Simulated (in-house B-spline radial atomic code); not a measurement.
Lr⁵⁺: [Rn] 5f12

Level of theory: Dirac-Kohn-Sham AM05, spherical fractional occupations, Fermi nucleus of rms radius 5.94651 fm; calculated with a B-spline radial code for spherical atoms.

Screening seen three ways: the hydrogenic charge with the same mean radius, Z_r = [3n² - l(l+1)]/(2<r>), the one with the same energy, Z_e = n√(-2ε), and Slater's rules. Values are occupation-weighted means over j. An effective charge above Z reflects the relativistic contraction of the inner shells.

| shell | electrons | ε (eV) | <r> (bohr) | Z_r | Z_e | Slater |
| --- | --- | --- | --- | --- | --- | --- |
| 1s | 2 | -153210 | 0.01144 | 131.11 | 106.12 | 102.70 |
| 2s | 2 | -29986 | 0.04707 | 127.47 | 93.89 | 98.85 |
| 2p | 6 | -24545 | 0.04524 | 110.52 | 84.95 | 98.85 |
| 3s | 2 | -7878.7 | 0.1234 | 109.38 | 72.19 | 91.75 |
| 3p | 6 | -6377.7 | 0.1291 | 96.86 | 64.95 | 91.75 |
| 3d | 10 | -4990.9 | 0.1201 | 87.40 | 57.46 | 81.85 |
| 4s | 2 | -2179.7 | 0.2657 | 90.32 | 50.63 | 75.25 |
| 4p | 6 | -1683.1 | 0.2887 | 79.67 | 44.49 | 75.25 |
| 4d | 10 | -1173.3 | 0.3015 | 69.65 | 37.15 | 63.85 |
| 4f | 14 | -714.57 | 0.2903 | 62.01 | 28.99 | 52.45 |
| 5s | 2 | -559.69 | 0.5354 | 70.04 | 32.07 | 45.35 |
| 5p | 6 | -395.6 | 0.6041 | 60.42 | 26.96 | 45.35 |
| 5d | 10 | -221.37 | 0.6997 | 49.30 | 20.17 | 31.85 |
| 6s | 2 | -130.29 | 1.145 | 47.15 | 18.57 | 15.05 |
| 6p | 6 | -88.869 | 1.39 | 38.14 | 15.33 | 15.05 |
| 5f | 12 | -73.462 | 0.9293 | 33.90 | 11.62 | 21.15 |

The least bound orbital is 5f7/2 at -72.2 eV, while the most diffuse is 6p3/2 (<r> = 1.462 bohr against 0.9392 bohr): energy order and size order differ.

Spin-orbit splittings of the orbital energies (j = l + 1/2 above j = l - 1/2 when positive): 2p 6822 eV, 3p 1617 eV, 3d 303.4 eV, 4p 445.2 eV, 4d 77.6 eV, 4f 21.95 eV, 5p 119.2 eV, 5d 17.57 eV, 6p 21.45 eV, 5f 2.935 eV.

For the 1s electron the small component carries 16.7 % of the norm, the zero-frequency Breit interaction raises the level by 765.9 eV, self-energy by 564.8 eV, and vacuum polarisation lowers it by 169 eV.

Cost: the run behind this took 1.8 s of wall time on one thread (processor not recorded).
